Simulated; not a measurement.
The numbers below are computed, except where a source is named.
All-electron atom: Li2+ in 2s1 (not the ground configuration).

Code: a radial shooting solver on a logarithmic mesh with Libxc functionals. Model: non-relativistic Kohn-Sham, PBE, spin-polarised, spherical densities, point nucleus; open shells are filled with parallel spins first.

Energy parts (eV):
| part | energy |
|---|---|
| total | -31.310 |
| kinetic | 31.169 |
| electron-nucleus | -61.780 |
| Hartree | 6.265 |
| exchange-correlation | -6.965 |

Orbitals (lengths in bohr, moments of r in powers of bohr; <r^-3> diverges for s and p1/2; r(max) is where P^2 peaks; r(90%) holds 90 % of the orbital's charge):
orbital  occ.  eigenvalue (eV)    <r>  r(max)  <r^-3>  r(90%)
2s up       1         -26.9851  1.960   1.709       -    2.97

The highest occupied level is 2s up at -26.985 eV. Spin moment in Bohr magnetons: 1. The density falls to 0.001 e/bohr^3 at r = 3.17 bohr.

The run behind this took 0.06 s (wall time) on one thread (processor not recorded).
